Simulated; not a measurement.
Ionisation ladder of cerium, from Ce XLV to Ce LVIII. Each ion is in the ground configuration listed by NIST, and IE = E(next ion) - E(this ion), with E = 0 for the bare nucleus. Calculated with a radial shooting solver on a logarithmic mesh with Libxc functionals: scalar-relativistic Kohn-Sham, PBEsol, spin-polarised, spherical densities, finite nucleus; open shells are filled with parallel spins first (spin-orbit coupling, left out, can overturn this in heavy ions); Fermi nuclear charge, rms radius 4.8771 fm.

| species | configuration | E (hartree) | IE, Delta-SCF (eV) | -e(HOMO) (eV) | HOMO | <r> HOMO (bohr) | IE, NIST (eV) | kind | error (eV) |
|---|---|---|---|---|---|---|---|---|---|
| Ce XLV | [Ne] 3s2 3p2 | -7039.5526 | 3506.5 | 3462.1 | 3p up | 0.243 | 3570 | theory | -63.5 |
| Ce XLVI | [Ne] 3s2 3p1 | -6910.6927 | 3596.2 | 3552.7 | 3p up | 0.242 | 3672 | theory | -75.8 |
| Ce XLVII | [Ne] 3s2 | -6778.5337 | 3874.5 | 3835.6 | 3s | 0.248 | 3865 | theory | +9.5 |
| Ce XLVIII | [Ne] 3s1 | -6636.1482 | 3972.1 | 3932.9 | 3s up | 0.247 | 3963 | theory | +9.1 |
| Ce XLIX | [Ne] | -6490.1761 | 9170.2 | 9049.7 | 2p | 0.0903 | 9020 | theory | +150.2 |
| Ce L | [He] 2s2 2p5 | -6153.1758 | 9416.7 | 9296.9 | 2p down | 0.0897 | 9269 | theory | +147.7 |
| Ce LI | [He] 2s2 2p4 | -5807.1191 | 9658.8 | 9541.8 | 2p down | 0.0890 | 9545 | theory | +113.8 |
| Ce LII | [He] 2s2 2p3 | -5452.1662 | 9989.8 | 9863.9 | 2p up | 0.0881 | 9803 | theory | +186.8 |
| Ce LIII | [He] 2s2 2p2 | -5085.0494 | 10245.4 | 10120.5 | 2p up | 0.0875 | 10542 | theory | -296.6 |
| Ce LIV | [He] 2s2 2p1 | -4708.5363 | 10496.4 | 10374.4 | 2p up | 0.0869 | 10840 | theory | -343.6 |
| Ce LV | [He] 2s2 | -4322.7994 | 11227.4 | 11134.2 | 2s | 0.0998 | 11210 | theory | +17.4 |
| Ce LVI | [He] 2s1 | -3910.1994 | 11474.6 | 11380.2 | 2s up | 0.0993 | 11459.9 | theory | +14.7 |
| Ce LVII | [He] | -3488.5174 | 46936 | 46555 | 1s | 0.0244 | 46840.3 | theory | +96.1 |
| Ce LVIII | 1s1 | -1763.6346 | 47991 | 47605 | 1s up | 0.0243 | 47965.9 | theory | +25.1 |

Reference values: NIST Atomic Spectra Database (exp. = measured, semi-emp. = semi-empirical, theory = theoretical value adopted there). The ionisation energy per charge of the ion left behind rises most, in proportion, at Ce LVII ([He]), from 204.90 to 823.45 eV. Open shells are spherical and high-spin; term and fine-structure splittings are not resolved. Spin-orbit splitting is averaged out at the scalar-relativistic level.

Time and hardware: 14 timed runs behind this took 0.02 to 0.1 s of wall time each (median 0.07 s), on one thread (processor not recorded).
